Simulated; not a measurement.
The numbers below are computed, except where a source is named.
The hassium ion Hs20+ is in [Hg] 5f(5/2: 6, 7/2: 2). Level of theory: Dirac Kohn-Sham, BLYP, spin-unpolarised, spherical densities, finite nucleus; Fermi nuclear charge, rms radius of each element as measured or else 0.836 A^(1/3) + 0.57 fm (a radial shooting solver on a logarithmic mesh with Libxc functionals). Sub-shells are occupied by j as written (lower j first in brackets). One electron is removed from 5f5/2, 5f7/2, 5d5/2, 6s1/2 in turn, with full relaxation. Which removal costs least, and what does each cost?

Answer. 5f7/2 461.34 eV; 5f5/2 467.55 eV; 6s1/2 495.33 eV; 5d5/2 641.85 eV. The 5f7/2 electron leaves first.

Timing: 5 timed runs behind this took 0.23 to 0.27 s of wall time each (median 0.23 s), on one thread (processor not recorded).
